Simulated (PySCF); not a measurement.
Isomers of CH12O2Si4, one GFN2-xTB conformer each. Single-point energies are computed at PBE0/pcSseg-1 (PySCF, gas phase, no added dispersion term), electronic only.

| SMILES | GFN2-xTB relative energy (kJ/mol) |
| --- | --- |
| CO[SiH2][SiH2][SiH2]O[SiH3] | 41.7 |
| [SiH3]OC[SiH2][SiH2]O[SiH3] | 0.0 |
| C[SiH2][Si@@](O)([SiH3])O[SiH3] | 40.1 |
| CO[Si@](O)([SiH3])[SiH2][SiH3] | 247.9 |

Conformers: `[CH3:1][O:2][SiH2:3][SiH2:4][SiH2:5][O:6][SiH3:7]` with C1–O2–Si3–Si4 58°, O2–Si3–Si4–Si5 31°, Si3–Si4–Si5–O6 176°, Si4–Si5–O6–Si7 -13°; `[SiH3:1][O:2][CH2:3][SiH2:4][SiH2:5][O:6][SiH3:7]` with Si1–O2–C3–Si4 -177°, O2–C3–Si4–Si5 -26°, C3–Si4–Si5–O6 -168°, Si4–Si5–O6–Si7 167°; `[CH3:1][SiH2:2][Si@@:3]([OH:4])([SiH3:5])[O:6][SiH3:7]` with C1–Si2–Si3–O4 -70°, Si2–Si3–O4–H -67°, Si2–Si3–O6–Si7 -76°; `[CH3:1][O:2][Si@:3]([OH:4])([SiH3:5])[SiH2:6][SiH3:7]` with C1–O2–Si3–O4 62°, O2–Si3–O4–H 56°, O2–Si3–Si6–Si7 -29°.

Q: What does PBE0/pcSseg-1 give for the same structures?

A: 
```csv
SMILES,PBE0/pcSseg-1 E (Eh),PBE0/pcSseg-1 (kJ/mol),GFN2-xTB (kJ/mol),point group
C[SiH2][Si@@](O)([SiH3])O[SiH3],-1353.08833,0.0,40.1,C1
CO[SiH2][SiH2][SiH2]O[SiH3],-1353.04935,102.3,41.7,C1
[SiH3]OC[SiH2][SiH2]O[SiH3],-1353.03808,131.9,0.0,C1
CO[Si@](O)([SiH3])[SiH2][SiH3],-1353.03222,147.3,247.9,C1
```

GFN2-xTB puts [SiH3]OC[SiH2][SiH2]O[SiH3] lowest instead; measured from each level's own lowest isomer, the values differ by up to 131.9 kJ/mol ([SiH3]OC[SiH2][SiH2]O[SiH3]: 0.0 against 131.9). As drawn, the lowest has an Si–C bond, which the highest lacks.

Q: Which frontier levels, dipoles and rotational constants go with these structures?

A: 
| SMILES | HOMO (eV, PBE0/pcSseg-1) | LUMO (eV) | dipole (D) | A, B, C (MHz) |
| --- | --- | --- | --- | --- |
| C[SiH2][Si@@](O)([SiH3])O[SiH3] | -7.33 | -0.82 | 1.14 | 1239, 811.8, 617.4 |
| CO[SiH2][SiH2][SiH2]O[SiH3] | -7.61 | -0.75 | 1.13 | 2810, 447.1, 409.2 |
| [SiH3]OC[SiH2][SiH2]O[SiH3] | -7.78 | -0.43 | 1.17 | 2773, 439.3, 388.1 |
| CO[Si@](O)([SiH3])[SiH2][SiH3] | -7.55 | -0.96 | 1.58 | 1763, 651.5, 567.1 |

Run times: 4 timed runs behind this (PBE0/pcSseg-1 NMR shielding; inputs of 19 atoms) took 29 to 87 s of wall time each, on one thread of various Arm Neoverse and Intel Xeon processors. The hosts were shared, so the times are rough.
